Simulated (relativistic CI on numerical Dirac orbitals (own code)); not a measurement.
Sg XXXVIII: computed level list

These numbers are calculated, not measured: Dirac-Coulomb-Breit CI, orbitals from a KLI potential per configuration, model QED, unscaled Slater integrals (own radial code, finite nucleus).

Configurations in the expansion (outside the closed core [Kr] 4d10 4f14): 5s2.5p6.5d, 5s2.5p6.5f, 5s2.5p5.5d2, 5s2.5p6.5g, 5s2.5p5.5d.5f, 5s2.5p6.6s, 5s.5p6.5d2, 5s2.5p6.6p, 5s2.5p5.5d.5g, 5s.5p6.5d.5f, 5s2.5p6.6d, 5s2.5p5.5d.6s, 5s.5p6.5d.5g, 5s2.5p6.6f, 5s2.5p5.5d.6p, 5s2.5p6.7s, 5s2.5p6.7p, 5s2.5p6.6g, 5s.5p6.5f.6s, 5p6.5d3, 5p5.5d4, 5p5.5d3.5f, 5p6.5d.5f2, 5p6.5f3, 5p5.5d2.5f2, 5p6.5f2.5g, 5p5.5d.5f3, 5p6.5f2.6s, 5s.5p6.5f2, 5s.5p5.5f3. Double excitations out of closed p, d and f shells are left out; levels of such configurations are missing from the list, as are those of other unlisted configurations, and high levels can miss mixing partners. These lack a partner that the ground configuration has and come out too high: 5s2.5p5.5d.5g, 5s2.5p5.5d.6s, 5s2.5p5.5d.6p, 5s2.5p6.6p, 5s2.5p6.6d.

The lowest level is 5s2.5p6.5d 2D_3/2, with 100 % of that term; Hund's rules for 5s2.5p6.5d give 2D with J = 3/2, in agreement.

```
No.  Configuration  Term     J   E (eV)    %  Landé g  Lifetime (s)
  1     5s2.5p6.5d    2D   3/2    0.000  100    0.795              
  2     5s2.5p6.5d    2D   5/2   29.598  100    1.197      6.84e-06
  3    5p5.5d2(3F)   4D°   3/2  143.623   38    0.968      2.48e-10
  4    5p5.5d2(3F)   4D°   1/2  144.724   82    0.150      5.93e-11
  5    5p5.5d2(3F)   4F°   5/2  146.640   34    1.015      8.58e-11
  6    5p5.5d2(3F)   2G°   7/2  147.795   34    1.024      9.92e-09
  7    5p5.5d2(1S)   2P°   3/2  154.149   32    1.333      4.77e-10
  8    5p5.5d2(3F)   4D°   5/2  170.816   47    1.296      1.98e-09
  9    5p5.5d2(3F)   4G°   9/2  173.388   69    1.174      6.17e-06
 10    5p5.5d2(3F)   4F°   7/2  173.966   40    1.260      7.95e-11
 11    5p5.5d2(3F)   4D°   3/2  175.674   45    1.097      4.75e-11
 12    5p5.5d2(3P)   4P°   5/2  175.930   36    1.199      9.52e-11
 13    5p5.5d2(1G)   2H°  11/2  176.879   70    1.141      2.07e-03
 14    5p5.5d2(3F)   2G°   7/2  177.564   45    1.068      4.50e-09
 15    5p5.5d2(3P)   2S°   1/2  179.143   34    1.630      2.20e-08
 16    5p5.5d2(1G)   2F°   7/2  181.174   33    1.145      3.84e-10
 17    5p5.5d2(3P)   4D°   5/2  181.586   45    1.239      1.66e-10
 18    5p5.5d2(3P)   4S°   3/2  182.569   35    1.444      2.83e-10
 19    5p5.5d2(1G)   2G°   9/2  183.365   63    1.103      7.66e-05
 20    5p5.5d2(1G)   2F°   5/2  189.943   68    0.872      1.61e-12
 21    5p5.5d2(3F)   2D°   3/2  194.346   44    0.865      6.53e-13
 22    5p5.5d2(3P)   2P°   1/2  199.375   75    0.658      5.48e-13
 23    5p5.5d2(3F)   4G°  11/2  202.823   70    1.215      4.09e-06
 24    5p5.5d2(1D)   2D°   5/2  204.985   53    1.212      4.24e-09
 25    5p5.5d2(1D)   2F°   7/2  205.422   45    1.223      2.55e-11
 26    5p5.5d2(3F)   4F°   9/2  206.755   48    1.199      3.21e-06
 27    5p5.5d2(1D)   2P°   1/2  209.972   58    1.123      1.83e-11
 28    5p5.5d2(3F)   2F°   7/2  214.417   41    1.183      1.76e-11
 29    5p5.5d2(1S)   2P°   3/2  217.572   58    1.281      1.73e-06
 30     5s2.5p6.5f   2F°   5/2  224.643   52    0.980      3.36e-13
```

Energies count from the lowest computed level; ° marks odd parity; lifetimes are radiative, by E1, M1, E2, M2, E3 decay to levels of this space only. Percentages are summed over parent terms; the parents shown are those of the largest component, closed shells are left out there.

The mean weight of the leading LS term, summed over parents, in these 30 levels is 53 %, and that of the leading jj configuration (from the same eigenvectors) 95 %, so jj coupling describes them better and the LS labels are nominal.

At this charge energies of transitions that change n are usually good to better than 1 %, and those within a shell (Δn = 0) to a few per cent.

LS names give the leading component of a level, which can be under half, so a name can repeat, a term be missing and a line seem to break the LS rules.

Run time: the calculation behind this took 9.3 s (wall time) on one thread of Intel Xeon 6975P-C (Granite Rapids). The host was shared, so the time is rough.
